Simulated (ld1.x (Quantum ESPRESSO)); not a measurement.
Cr (Z = 24) TM: all-electron and pseudo phase curves

Cr, norm-conserving Troullier–Martins (Kleinman–Bylander form), made with ld1.x (Quantum ESPRESSO) 7.5 (PBE, scalar-relativistic). Core [Ar], reference 3d4 4s0 4p0 (charge +2). Waves: 4s (bound, empty): rc 1.90 bohr; 4p (bound, empty): rc 3.00 bohr; 3d (bound): rc 1.10 bohr. Local part: the d channel. Core correction: a·sin(br)/r model core, default radius (core density twice the valence density).

The phase is arctan(r·u′/u) with u = r·R(r), unwrapped; energies in Ry, scanned from -4 to 5 Ry. A pole is an energy at which the radial function vanishes at the test radius. The pseudo phase is shifted by a multiple of π to meet the all-electron one at the reference energy, and phase errors are pseudo minus all-electron; the curves can meet again beyond the range given. Levels narrower than the energy grid can be missing from the lists of poles.

Q: For each channel, where are the poles, and over which energies does the pseudopotential scatter like the atom?

A:

```
channel  radius (bohr)  reference energy (Ry)  poles, all-electron  poles, pseudo  unbroken range about the reference energy with phases within 0.05 rad  phase error 1 Ry above the reference energy (rad)
      s           3.25                  -1.37          -0.63, 4.43    -0.68, 0.49                                                             below -0.3                                             -0.037
      p           3.25                  -0.99                 0.09     0.04, 3.42                                                              below 0.8                                             -0.011
      d           3.25                  -1.68          -1.63, 1.40    -1.63, 1.42                                                              below 3.1                                             +0.002
```

Note: ghost states, extra bound levels that the all-electron valence spectrum of the same l lacks: s at -294.6 eV, p at -155.7 eV. A true bound ghost makes a file unfit for plane-wave use.

Phases in the s channel:

```
E (Ry)  all-electron  pseudo
 -4.00         1.370   1.369
 -3.52         1.344   1.344
 -3.04         1.305   1.304
 -2.56         1.234   1.232
 -2.08         1.053   1.048
 -1.60        -0.002  -0.009
 -1.12        -1.340  -1.343
 -0.64        -1.569  -1.584
 -0.16        -1.674  -1.759
  0.32        -1.768  -4.558
  0.80        -1.911  -4.817
  1.28        -2.299  -4.940
  1.76        -3.671  -5.152
  2.24        -4.343  -5.939
  2.72        -4.525  -7.252
  3.20        -4.608  -7.583
  3.68        -4.659  -7.701
  4.16        -4.695  -7.763
  4.64        -4.725  -7.804
```

Run time: the run behind this needed 1.4 s of wall time on one thread (processor not recorded).
